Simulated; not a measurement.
Nb V, configuration [Ar] 3d10 4s2 4p4 4d1 4f2 (not the ground configuration).

Method: Dirac Kohn-Sham, PBEsol, spin-unpolarised, spherical densities, point nucleus; open shells fill j = l - 1/2 first; computed with a radial shooting solver on a logarithmic mesh with Libxc functionals.

Energy parts (eV):
total: -103683.561
kinetic: 107333.017
electron-nucleus: -248215.041
Hartree: 40314.420
exchange-correlation: -3115.956

Orbitals (lengths in bohr, moments of r in powers of bohr; r(max) is where P^2 peaks; r(90%) holds 90 % of the orbital's charge):
| orbital | occ. | eigenvalue (eV) | r(90%) | <r^4> | r(max) | <r^2> |
|---|---|---|---|---|---|---|
| 1s1/2 | 2 | -18854.98 | 0.0647 | 7.999e-06 | 0.02350 | 0.001759 |
| 2s1/2 | 2 | -2693.711 | 0.244 | 0.001493 | 0.1333 | 0.02940 |
| 2p1/2 | 2 | -2478.129 | 0.220 | 0.0009954 | 0.1039 | 0.02225 |
| 2p3/2 | 4 | -2382.407 | 0.226 | 0.001108 | 0.1076 | 0.02362 |
| 3s1/2 | 2 | -502.2728 | 0.655 | 0.07835 | 0.3956 | 0.2247 |
| 3p1/2 | 2 | -421.0822 | 0.663 | 0.08181 | 0.3830 | 0.2235 |
| 3p3/2 | 4 | -405.5065 | 0.678 | 0.08952 | 0.3922 | 0.2340 |
| 3d3/2 | 4 | -262.0630 | 0.688 | 0.09577 | 0.3320 | 0.2218 |
| 3d5/2 | 6 | -259.1510 | 0.693 | 0.09860 | 0.3348 | 0.2252 |
| 4s1/2 | 2 | -115.5078 | 1.60 | 2.843 | 1.011 | 1.390 |
| 4p1/2 | 2 | -91.6845 | 1.74 | 3.960 | 1.071 | 1.618 |
| 4p3/2 | 2 | -89.1940 | 1.78 | 4.276 | 1.093 | 1.683 |
| 4d3/2 | 1 | -52.7027 | 2.24 | 10.52 | 1.278 | 2.547 |
| 4d5/2 | 0 | -52.3741 | 2.25 | 10.74 | 1.286 | 2.575 |
| 5s1/2 | 0 | -39.7722 | 3.50 | 65.34 | 2.331 | 6.832 |
| 5p1/2 | 0 | -32.9011 | 3.90 | 100.3 | 2.590 | 8.445 |
| 5p3/2 | 0 | -32.3607 | 3.95 | 106.3 | 2.633 | 8.700 |
| 4f5/2 | 2 | -22.4315 | 3.91 | 94.67 | 2.094 | 7.427 |
| 4f7/2 | 0 | -22.4240 | 3.91 | 94.85 | 2.095 | 7.435 |
| 5d3/2 | 0 | -22.2408 | 5.01 | 271.6 | 3.337 | 13.84 |
| 5d5/2 | 0 | -22.1640 | 5.03 | 275.2 | 3.350 | 13.94 |
| 5f5/2 | 0 | -12.7690 | 7.54 | 1380 | 5.270 | 30.75 |
| 5f7/2 | 0 | -12.7653 | 7.55 | 1381 | 5.272 | 30.77 |

The highest occupied level is 4f5/2 at -22.431 eV. The configuration is held as typed, so some empty levels lie below it. The density falls to 0.001 e/bohr^3 at r = 4.10 bohr.

Time and hardware: the run behind this needed 0.2 s of wall time on one thread of Intel Xeon Platinum 8488C. The host was shared with other jobs, which can slow a run.
